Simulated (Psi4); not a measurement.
Cl₂Ni (SMILES [Cl][Ni][Cl]), triplet, geometry from GFN2-xTB (such geometries of metal compounds can be far from the true shape).

Input for Psi4:
```
memory 2 GB

molecule mol {
0 3
  Ni    0.000000    0.000000    0.000000
  Cl    0.000000    0.000000    1.934826
  Cl   -0.000000   -0.000000   -1.934826
}

set basis 6-31g
set reference uks

energy('b3lyp5')
print_variables()
```

Q: Predict the <S^2> from B3LYP5/6-31G.

A: 2.004

These values belong to the state on which the SCF converged, which isn't shown to be the lowest.

Q: Roughly what does it cost on one core?

A: around 11 core-seconds (rough).
